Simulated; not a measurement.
A set of 12 reactions (ligand exchange), with CCSD(T)/CBS values in kJ/mol:

```json
{"reaction": "`BN([SiH3])[SiH2]Cl` + `BC(O)O` → `BOC(B)O` + `[SiH3]N[SiH2]Cl`", "ΔE": "0.4"}
{"reaction": "`[CH3][Ta]([CH3])(=[O])[F]` + H–F → `[CH3][Ta](=[O])([F])[F]` + CH₄", "ΔE": "-188.0"}
{"reaction": "`O=C=N[SiH](F)Cl` + H–F → `F[SiH](F)Cl` + `N=C=O`", "ΔE": "-47.1"}
{"reaction": "`[SiH3]O[SiH3]` + `CC(N)S` → `CC(S)N[SiH3]` + `O[SiH3]`", "ΔE": "49.6"}
{"reaction": "`[F][SnH]([F])[O]C(F)(F)F` + `N=C=O` → `O=C=[N][SnH]([F])[F]` + `OC(F)(F)F`", "ΔE": "-18.2"}
{"reaction": "`CB(N)O` + H₂Se → `NB(O)[SeH]` + CH₄", "ΔE": "-46.7"}
{"reaction": "`CO[SiH2]OC(C)=O` + `N[SiH2]F` → `CO[SiH2]N[SiH2]F` + `CC(=O)O`", "ΔE": "28.7"}
{"reaction": "`O/C=[N]/[ZnH]` + CH₃NH₂ → `C[NH][ZnH]` + `N=CO`", "ΔE": "14.4"}
{"reaction": "`[CH3][Ge][Br]` + HCl → `[Cl][Ge][Br]` + CH₄", "ΔE": "-138.3"}
{"reaction": "`C[N](C)[W]([OH])(=[S])=[S]` + NH₃ → `[NH2][W]([OH])(=[S])=[S]` + `CNC`", "ΔE": "24.4"}
{"reaction": "`[OH][Mo]([OH])([Cl])([Cl])([Cl])[Cl]` + H–F → `[OH][Mo]([OH])([F])([Cl])([Cl])[Cl]` + HCl", "ΔE": "0.3"}
{"reaction": "`C=C(F)S[SiH3]` + `N=CF` → `F/C=N/[SiH3]` + `C=C(F)S`", "ΔE": "13.6"}
```

Calculated with an electronic-structure code (gas phase, PBE0-D4/def2-TZVP geometries, no zero-point term in ΔE). CCSD(T)/CBS adds triple-zeta CCSD(T) − MP2 to the extrapolated MP2 energy (def2 sets, frozen cores). This one scheme is used for every species. Double bonds are as drawn, so ΔE can hold a change between cis and trans. Functionals use def2-TZVPP. B3LYP here is the variant with VWN-RPA as its local correlation; programs differ in this. def2 core potentials past Kr. For Br, Ge, Mo, Se, Sn, Ta, W outer-core shells are correlated without core-valence functions, which leaves a few kJ/mol of doubt a bond. Scalar relativity is left out up to krypton. Each species was taken in one conformer, which may not be the lowest. Close contacts that the SMILES don't draw, and that count in the energies: O···B 1.66 Å in `BC(O)O`; B···O 1.72 Å in `BOC(B)O`.

(1) Give the mean, mean absolute and largest difference (level minus CCSD(T)/CBS, kJ/mol) for: PBE-D4, ωB97X-V, B2PLYP, PBE, PBE0, B3LYP, HF/def2-TZVPP, MP2/def2-TZVPP, SCS-MP2/def2-TZVPP, CCSD/def2-TZVPP, CCSD(T)/def2-TZVPP, HF/def2-QZVPP, SCS-MP2/def2-QZVPP, HF/CBS(def2). (Estimate.)

The largest T1 diagnostic in the set is 0.027, for `[OH][Mo]([OH])([Cl])([Cl])([Cl])[Cl]` (customary mark 0.02).

CCSD(T)/CBS is a level of theory with its own doubt, and the functionals carry their triple-zeta basis error, so these figures describe this set and don't rank the functionals.

Results:

(1) The calculation gave: 
```csv
level,mean,mean absolute,largest
PBE-D4,-3.6,6.1,-15.2
ωB97X-V,-5.3,6.2,-29.2
B2PLYP,-4.9,6.1,-16.3
PBE,-5.7,7.4,-21.6
PBE0,-4.8,5.6,-17.1
B3LYP,-8.3,10.1,-28.9
HF/def2-TZVPP,-10.1,15.6,-37.1
MP2/def2-TZVPP,1.9,4.8,16.5
SCS-MP2/def2-TZVPP,-0.6,3.1,-7.6
CCSD/def2-TZVPP,-2.1,4.2,-15.7
CCSD(T)/def2-TZVPP,-0.8,2.5,-9.5
HF/def2-QZVPP,-10.0,16.0,-37.1
SCS-MP2/def2-QZVPP,-0.1,3.2,8.2
HF/CBS(def2),-10.0,16.0,-37.1
```

Wall-clock times of runs on species here (2 to 15 atoms): PBE-D4/def2-TZVPP single point (42 runs), 0.2 to 10 s each on 2 to 4 threads, plus one NVIDIA H100 GPU for 6 of the runs; PBE0-D4/def2-TZVPP single point (42 runs), 0.15 to 8.5 s each on 2 to 4 threads, plus one NVIDIA H100 GPU for 6 of the runs; CCSD(T)/def2-QZVPP single point (9 runs), 0.75 s to 9.2 min each on 2 threads, plus one NVIDIA H100 GPU for one of the runs; MP2/def2-QZVPP single point (31 runs), 3.1 to 32 s each on 2 to 4 threads, plus one NVIDIA H100 GPU for 8 of the runs; CCSD(T)/def2-TZVPP single point (40 runs), 0.25 s to 9 min each on 2 to 4 threads, plus one NVIDIA H100 GPU for 10 of the runs; PBE0-D4/def2-TZVP vibrational analysis (36 runs), 1.2 s to 3.2 min each on 2 to 4 threads, plus one NVIDIA H100 GPU for 4 of the runs. They ran on various AMD EPYC, Arm Neoverse and Intel Xeon processors (where recorded). Some hosts and some GPUs were shared, and the program was a development build.
